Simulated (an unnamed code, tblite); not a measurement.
Cost and result up the ladder for [FeCp(C5H4CCH)]+ (C₁₂H₁₀Fe⁺) (23 atoms). The state is a doublet with charge 1. Geometry: PBE-D4/def2-SVP.

```xyz
23

Fe    0.1229    0.3311    0.2355
C    -1.2006    1.3568   -0.9718
C    -0.2014    2.2806   -0.5119
C    -0.2599    2.3244    0.9167
C    -1.2861    1.4267    1.3516
C    -1.8759    0.8253    0.1864
H    -1.4106    1.1017   -2.0186
H     0.5018    2.8385   -1.1440
H     0.4031    2.9076    1.5694
H    -1.5611    1.2208    2.3942
H    -2.6963    0.0960    0.1811
C     0.5386   -1.6620   -0.4674
C    -0.2753   -2.4266   -1.3370
C    -0.9578   -3.1171   -2.0857
C     0.4340   -1.6081    0.9731
C     1.4265   -0.6943    1.4602
C     2.1271   -0.1499    0.3262
C     1.5679   -0.7273   -0.8614
H    -1.5508   -3.7374   -2.7489
H    -0.2787   -2.1865    1.5741
H     1.6181   -0.4583    2.5148
H     2.9487    0.5770    0.3598
H     1.8656   -0.5190   -1.8966
```

The unnamed code on 2 threads of AMD EPYC 7R13 on a shared host and a share (18 GiB) of an NVIDIA H100 80GB HBM3; xTB runs through tblite. Times are rough, summed over both states, and most runs start from the orbitals of an earlier one. RPA@PBE/def2-TZVP serves as the yardstick here, not as an exact answer. The other state is a quartet at its own geometry.

The xTB rows come from tblite. Correlated methods freeze 17 core orbitals; core or outer-core shells of Fe are correlated, in sets that lack core-valence functions. Single mean-field runs in def2-TZVP are fitted with def2-universal-jkfit.

Run but left out: HF/STO-3G, HF/def2-TZVP, MP2/def2-TZVP (doublet: ⟨S²⟩ 1.74 to 2.73, where a pure state has 0.75); HF/def2-SVP, MP2/def2-SVP, CCSD/def2-SVP, CCSD(T)/def2-SVP (flagged by the program: large difference); BHLYP-D4/def2-TZVP, B2PLYP/def2-TZVP (quartet: ⟨S²⟩ 4.18 to 4.23, where a pure state has 3.75).

Correlated methods converge slowly with the basis.

xTB has no spin-polarisation term.

```csv
level,functions,wall time,quartet − doublet (eV),difference from RPA@PBE/def2-TZVP (eV),remarks
GFN2-xTB,67,–,1.37,0.22,–
GFN1-xTB,77,–,1.78,0.63,–
PBE-D4/def2-TZVP,477,9.4 s,1.25,0.10,–
PBE0-D4/def2-TZVP,477,14 s,0.85,-0.30,spin-contaminated (⟨S²⟩ 3.95) (quartet)
r2SCAN-D4/def2-TZVP (with forces),477,15 s,1.01,-0.14,spin-contaminated (⟨S²⟩ 3.88) (quartet)
RPA@PBE/def2-TZVP,477,17 s,1.15,0.00,–
ωB97X-V/def2-TZVP,477,26 s,1.09,-0.06,spin-contaminated (⟨S²⟩ 3.90) (quartet)
```
